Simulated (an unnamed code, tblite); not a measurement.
Spin states of B2C3, each relaxed with r2SCAN-D4/def2-SVP in the unnamed code. Electronic energies in the gas phase.

The xTB rows come from tblite. B3LYP takes the VWN-RPA correlation. HSE06 is defined as in plane-wave codes, on full-range PBE exchange. The structure comes from a short search, and lower isomers may exist.

Singlet geometry (C2v within 0.1 Å):

```xyz
5

B     0.760    0.437   -0.780
B     0.498    0.572    0.895
C    -0.603   -0.207    1.310
C    -0.184   -0.423   -1.382
C    -0.472   -0.379   -0.043
```

Triplet geometry (C2v within 0.1 Å):

```xyz
5

B     0.223   -0.592   -0.964
B    -0.869    0.524   -0.548
C    -0.741    1.005    0.866
C     1.171   -0.959    0.136
C     0.217    0.022    0.510
```

Quintet geometry (C2 within 0.1 Å):

```xyz
5

B    -0.8664   -0.8566   -0.1702
B     0.7101   -0.7867   -0.6248
C     1.3631    0.3453    0.2006
C    -1.2755    0.5750    0.2447
C     0.0688    0.7230    0.3498
```

⟨S²⟩: triplet 2.03 at PBE0-D4/def2-TZVP (pure 2.00), quintet 6.06 at PBE0-D4/def2-TZVP (pure 6.00).

Run but left out: HF/def2-TZVP, HF/def2-TZVPP, HF/def2-QZVPP, PBE0-D4/def2-TZVP, B2PLYP/def2-TZVP, PBE-QIDH/def2-TZVP (singlet: restricted singlet, unstable towards broken spin symmetry); MP2/def2-TZVP, MP2/def2-TZVPP, MP2/def2-QZVPP (triplet: a determinant that CCSD turns far, T1 0.063); MP2/def2-TZVP, MP2/def2-TZVPP, MP2/def2-QZVPP (quintet: ⟨S²⟩ 6.37, where a pure state has 6.00).

Only these spin states were relaxed.

```json
{"level": "GFN1-xTB", "triplet − singlet (kcal/mol)": "27.1", "quintet − singlet (kcal/mol)": "66.1", "lowest of these": "singlet"}
{"level": "B97M-V/def2-TZVP", "triplet − singlet (kcal/mol)": "9.0", "quintet − singlet (kcal/mol)": "50.2", "lowest of these": "singlet"}
{"level": "r2SCAN0-D4/def2-TZVP", "triplet − singlet (kcal/mol)": "5.6", "quintet − singlet (kcal/mol)": "34.9", "lowest of these": "singlet"}
{"level": "HSE06-D4/def2-TZVP", "triplet − singlet (kcal/mol)": "9.8", "quintet − singlet (kcal/mol)": "44.6", "lowest of these": "singlet"}
```

Problem. Estimate the rows for r2SCAN-D4/def2-TZVP, r2SCANh-D4/def2-TZVP, B3LYP-D4/def2-TZVP, CAM-B3LYP-D4/def2-TZVP.

Solution. 
| level | triplet − singlet (kcal/mol) | quintet − singlet (kcal/mol) | lowest of these |
| --- | --- | --- | --- |
| r2SCAN-D4/def2-TZVP | 9.8 | 42.5 | singlet |
| r2SCANh-D4/def2-TZVP | 8.1 | 39.5 | singlet |
| B3LYP-D4/def2-TZVP | 10.6 | 47.7 | singlet |
| CAM-B3LYP-D4/def2-TZVP | 8.7 | 44.5 | singlet |

The xTB methods have no term that favours high spin, so they put low spin too low.

Run times (inputs of 5 atoms): wall time on Arm Neoverse V1. For example: B3LYP-D4/def2-TZVP single point in the unnamed code (3 runs), 1.8 to 3.8 s each on 2 threads; r2SCAN-D4/def2-TZVP single point in the unnamed code (3 runs), 3 to 7 s each on 2 threads; r2SCANh-D4/def2-TZVP single point in the unnamed code (3 runs), 3.3 to 14 s each on 2 threads; B97M-V/def2-TZVP single point in the unnamed code (3 runs), 5.5 to 11 s each on 2 threads; r2SCAN-D4/def2-SVP relaxation in the unnamed code (3 runs), 8.5 to 30 s each on 2 threads. The times give a sense of scale, and aren't a controlled comparison. The hosts were shared, so the times are rough. The unnamed code was a development build.
